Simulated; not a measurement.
Program: an electronic-structure code. Geometries: PBE0-D4/def2-TZVP. ΔE: electronic, gas phase. CCSD(T)/CBS is the MP2 limit (def2-TZVPP, def2-QZVPP) plus CCSD(T) − MP2 in def2-TZVPP, frozen cores. Functionals use def2-TZVPP. B3LYP here is the variant with VWN-RPA as its local correlation; programs differ in this. For Se outer-core shells are correlated without core-valence functions, which leaves a few kJ/mol of doubt a bond. Scalar relativity is left out up to krypton. Each species was taken in one conformer, which may not be the lowest.

Reaction (ligand exchange at the Si–C bond): `OCC[SiH2]S` + H₂Se → `S[SiH2][SeH]` + `CCO`

`OCC[SiH2]S`:

Cartesian coordinates in Å:
```
O -1.468 -0.605 0.516
C -0.977 0.721 0.632
C 0.532 0.675 0.539
Si 1.139 -0.220 -1.002
S 1.219 -2.340 -0.768
H -2.428 -0.582 0.495
H -1.378 1.347 -0.177
H -1.294 1.164 1.585
H 0.956 0.186 1.421
H 0.923 1.698 0.518
H 0.276 0.182 -2.147
H 2.541 0.168 -1.310
H -0.042 -2.393 -0.302
```

H₂Se:

Cartesian coordinates in Å:
```
Se 0.002 0.675 0.112
H -0.663 -0.203 -0.857
H 0.661 -0.472 0.745
```

`S[SiH2][SeH]`:

Z-matrix (Å, degrees):
```
Si
Se 1 2.280
S 1 2.128 2 108.9
H 1 1.482 2 112.9 3 114.9
H 1 1.484 2 108.1 3 -123.3
H 2 1.470 1 92.5 3 154.4
H 3 1.344 1 94.4 2 -59.0
```

`CCO`:

Cartesian coordinates in Å:
```
C -0.691 0.221 0.555
C 0.339 0.183 -0.554
O 1.460 -0.615 -0.234
H -1.518 0.886 0.293
H -0.241 0.577 1.484
H -1.110 -0.773 0.737
H 0.735 1.184 -0.737
H -0.126 -0.156 -1.491
H 1.153 -1.507 -0.053
```

(1) Is it downhill or uphill in electronic energy at CCSD(T)/CBS, and by how much? (An estimate is asked.)

(2) What do these levels give: r2SCAN-D4, PBE0-D4, B3LYP-D4, PBE0, B3LYP, HF/def2-TZVPP, SCS-MP2/def2-TZVPP, CCSD(T)/def2-TZVPP, HF/def2-QZVPP, MP2/def2-QZVPP, HF/CBS(def2), MP2/CBS(def2)? (Best estimate.)

Largest T1 diagnostic among the species: 0.011.

Answers

(1) Computed: Downhill: ΔE = -0.65 eV.

(2) The program gave: r2SCAN-D4 -0.66, PBE0-D4 -0.66, B3LYP-D4 -0.63, PBE0 -0.70, B3LYP -0.69, HF/def2-TZVPP -0.72, SCS-MP2/def2-TZVPP -0.63, CCSD(T)/def2-TZVPP -0.59, HF/def2-QZVPP -0.72, MP2/def2-QZVPP -0.66, HF/CBS(def2) -0.72, MP2/CBS(def2) -0.68 eV.

The D4 term adds +0.06 eV with B3LYP and +0.04 eV with PBE0; it sums over pairs of atoms, weighted by their polarisabilities, and B3LYP, whose exchange is more repulsive, gets the larger term. In def2-TZVPP, CCSD(T) changes the Hartree–Fock value by +0.12 eV (the triples alone add +0.01 eV) and MP2 changes it by +0.09 eV.

Wall-clock times of runs on species here (3 to 13 atoms): PBE0-D4/def2-TZVPP single point (4 runs), 0.56 to 3.7 s each on 2 to 4 threads; B3LYP-D4/def2-TZVPP single point (4 runs), 0.81 to 6 s each on 2 to 4 threads; CCSD(T)/def2-QZVPP single point, 7.5 s on 2 threads; MP2/def2-QZVPP single point (3 runs), 15 to 24 s each on 2 to 4 threads; CCSD(T)/def2-TZVPP single point (4 runs), 1.4 s to 3.3 min each on 2 to 4 threads; PBE0-D4/def2-TZVP vibrational analysis (3 runs), 4.5 s to 1.9 min each on 2 threads. They ran on various AMD EPYC and Arm Neoverse processors (where recorded). Some hosts were shared with other jobs. The program was a development build.
